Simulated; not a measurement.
Input (r2SCANh/def2-TZVPD):

Input:
```yaml
crystal:
  periodic: [false, false, false]
  atoms:
    - {symbol: In, position_ang: [-0.00000000, -0.00000000, -0.61884241]}
    - {symbol: Cl, position_ang: [0.00000000, 0.00000000, 1.78372224]}
basis:
  gaussian:
    orbitals: def2-TZVPD
hamiltonian:
  xc: {name: r2SCANh}
magnetization: {spin_polarized: true, initial_magnetization: 2}
output: {forces: true}
```

End of the output:

```
WARN dft: RAYON_NUM_THREADS=1 ignored (pool sized by the plan → 1); use --threads N
Functional definition: r2SCANh
integrals: 0.03 GiB planned
711 factors; their error is unknown
mean field: 0.44 GiB planned
mean field evaluation 1: about -17695.5874 eV, gradient 1.2e1 eV
mean field evaluation 2: about -17693.7617 eV, gradient 2.2e1 eV
mean field evaluation 4: about -17696.3994 eV, gradient 1.1e0 eV
mean field evaluation 8: about -17696.4329 eV, gradient 1.3e-2 eV
mean field evaluation 16: about -17696.3620 eV, gradient 3.0e0 eV
mean field -17696.43292143 eV, -650.3319147894 hartree, gradient 1.6e-5 eV, S^2 2.005928; 1 other end points of the search recorded, 0 dependent functions left out
the calculation of the forces begins
reference -17696.43294589 eV, -650.3319156883 hartree; 20, 18 occupied and 82, 84 virtual orbitals, 711 factors
Total energy: -17696.43294589 eV, -650.3319156883 hartree
Atom 0 at    -0.000000    -0.000000    -0.618842 Å, force     0.000000    -0.000000     0.512794 eV/Å
Atom 1 at     0.000000     0.000000     1.783722 Å, force    -0.000000     0.000000    -0.512794 eV/Å
Dipole moment:    -0.000000    -0.000000    -0.496209 e Å
```
